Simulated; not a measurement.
trans-Cr(acnac)2 (C10H16CrN2O2), relaxed as a quintet with UKS PBE-D4/def2-SVP, starting from the GFN2-xTB geometry. Force threshold 0.03 eV/Å.

Start:

Cartesian coordinates in Å:
```
C -1.7675 -1.8866 -1.3211
C -3.0638 -2.1013 -2.0746
C -0.9470 -2.9783 -1.0688
C 0.2788 -2.9292 -0.3843
C 1.0477 -4.2140 -0.1959
C 1.7700 1.8885 1.3193
C 3.0672 2.1061 2.0706
C 0.9477 2.9789 1.0673
C -0.2788 2.9278 0.3841
C -1.0526 4.2103 0.2000
Cr 0.0020 -0.0005 -0.0004
N 0.7779 -1.8155 0.0937
N -0.7760 1.8131 -0.0937
O -1.5168 -0.6889 -0.9626
O 1.5218 0.6905 0.9601
H -3.2022 -3.1419 -2.3484
H -3.8989 -1.7772 -1.4555
H -3.0636 -1.4882 -2.9745
H -1.2745 -3.9428 -1.4255
H 0.5255 -5.0611 -0.6303
H 1.1986 -4.4038 0.8667
H 2.0287 -4.1309 -0.6638
H 1.6726 -1.9618 0.5598
H 3.2071 3.1483 2.3371
H 3.0660 1.4993 2.9747
H 3.9014 1.7762 1.4535
H 1.2737 3.9440 1.4238
H -0.5154 5.0638 0.6024
H -2.0165 4.1359 0.7037
H -1.2409 4.3824 -0.8595
H -1.6721 1.9572 -0.5580
```

(1) Estimate the energy that the relaxation releases and the steps that it takes.

(2) Does the start keep its bonding and symmetry?

(3) Predict the relaxed structure.

Answers

(1) 4.7 kcal/mol, in 5 steps; 12 s on 2 threads of AMD EPYC 7R13 on a shared host and a share (18 GiB) of an NVIDIA H100 80GB HBM3. No frequencies were taken in this run, so the end may be a saddle point.

(2) By distances, no bond broke or formed. The bond that changes most is Cr11–O14, from 1.93 to 1.96 Å (atoms count from 1). Point group Ci at the start, C2 at the end, both within 0.05 Å.

(3) 
```csv
atom,x (Å),y (Å),z (Å)
C1,-1.788,-1.920,-1.338
C2,-3.087,-2.108,-2.088
C3,-0.957,-3.025,-1.083
C4,0.284,-2.966,-0.388
C5,1.067,-4.247,-0.193
C6,1.790,1.921,1.335
C7,3.090,2.109,2.084
C8,0.959,3.025,1.080
C9,-0.284,2.966,0.387
C10,-1.070,4.246,0.198
Cr11,0.001,0.000,-0.001
N12,0.781,-1.833,0.093
N13,-0.780,1.833,-0.094
O14,-1.540,-0.703,-0.978
O15,1.541,0.704,0.976
H16,-3.267,-3.158,-2.383
H17,-3.933,-1.758,-1.459
H18,-3.087,-1.470,-2.996
H19,-1.289,-4.007,-1.446
H20,0.553,-5.124,-0.628
H21,1.229,-4.441,0.889
H22,2.070,-4.164,-0.662
H23,1.685,-1.943,0.571
H24,3.271,3.160,2.375
H25,3.087,1.476,2.996
H26,3.934,1.754,1.458
H27,1.291,4.007,1.442
H28,-0.539,5.128,0.599
H29,-2.054,4.173,0.706
H30,-1.273,4.421,-0.880
H31,-1.685,1.942,-0.572
```
Bond lengths: 8 × C–C 1.41 to 1.51 Å; 2 × C–N 1.33 Å; 2 × Cr–N 1.99 Å; 2 × Cr–O 1.96 Å; 2 × C–O 1.29 Å; 14 × C–H 1.10 to 1.11 Å; 2 × H–N 1.03 Å.
